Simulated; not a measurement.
A nudged elastic band was laid between two geometries of AlClH₆OSi (10 atoms, charge 0, multiplicity 1).

Theory: RKS PBE0-D4/def2-SVP.

```yaml
movable_images: 5
climbing_image: yes
spring: 5.0 eV/Å²
optimiser: quadratic models (default)
start_path: through a guess of the saddle point
force_threshold: 0.05 eV/Å
iteration_limit: 60
end_points: relaxed
```

First end point:

```xyz
10
Properties=species:S:1:pos:R:3
Si 0.246 0.077 0.380
H 0.854 0.833 1.513
H 1.138 0.106 -0.799
H -1.131 0.553 0.124
Cl -0.985 -2.024 -1.651
O 0.207 -1.538 1.032
Al -0.344 -3.168 0.077
H 1.017 -3.966 -0.114
H -1.514 -3.729 0.997
H 0.482 -1.623 1.955
```

Last end point:

```xyz
10
Properties=species:S:1:pos:R:3
Si -0.092 -0.622 -0.194
H 1.050 0.912 2.319
H 1.105 0.057 -0.746
H -1.147 0.338 0.211
Cl -0.932 -1.776 -1.808
O 0.197 -1.842 0.838
Al -0.313 -3.423 0.214
H 0.819 -4.339 -0.405
H -1.727 -3.940 0.699
H 1.009 0.154 2.386
```

What changes between the two ends?

Bonds broken: Si1–H2, Cl5–Al7, O6–H10. Bonds formed: Si1–Cl5, H2–H10. AlClH6OSi becomes AlClH4OSi + H2.

What energy profile does the band end with?

It converged. The highest image is number 2 of 0 to 6, 36.3 kcal/mol above the first end and 26.3 kcal/mol above the last; the last end lies 10.0 kcal/mol above the first. A vibrational analysis at the climbing image gives one clearly imaginary mode, 1439i cm⁻¹: a first-order saddle point. The orbitals stay closed-shell, which can raise the energy where a bond breaks towards radicals; this wasn't checked here.

```tsv
image	path coordinate (Å)	energy (kcal/mol)	Si1–H2 (Å)	Cl5–Al7 (Å)	O6–H10 (Å)
0	0.00	0.0	1.49	2.17	0.97
1	0.69	9.1	1.52	2.23	0.97
2	1.37	36.3	1.74	2.35	1.24
3	1.83	21.8	2.05	2.47	1.68
4	2.28	13.1	2.42	2.60	2.02
5	2.74	10.4	2.79	2.67	2.36
6	3.19	10.0	3.16	2.68	2.65
```

What is the geometry of the highest image?


```xyz
10
Properties=species:S:1:pos:R:3
Si 0.040 -0.267 0.133
H 0.760 0.335 1.593
H 1.113 0.233 -0.752
H -1.197 0.529 0.263
Cl -0.848 -1.759 -1.461
O 0.275 -1.669 1.073
Al -0.257 -3.243 0.262
H 0.974 -4.112 -0.225
H -1.583 -3.830 0.896
H 0.691 -0.699 1.732
```

What are the harmonic wavenumbers there?

1439i, 94, 251, 328, 334, 352, 422, 529, 559, 633, 654, 773, 824, 825, 901, 950, 1049, 1196, 1837, 1935, 1957, 1962, 2298, 2328 cm⁻¹.

The band took 25 iterations and of the order of 8 core-minutes.

Time of the run: 4 min on 2 threads of Arm Neoverse V2, with other jobs on the host, peak memory 0.23 GiB.
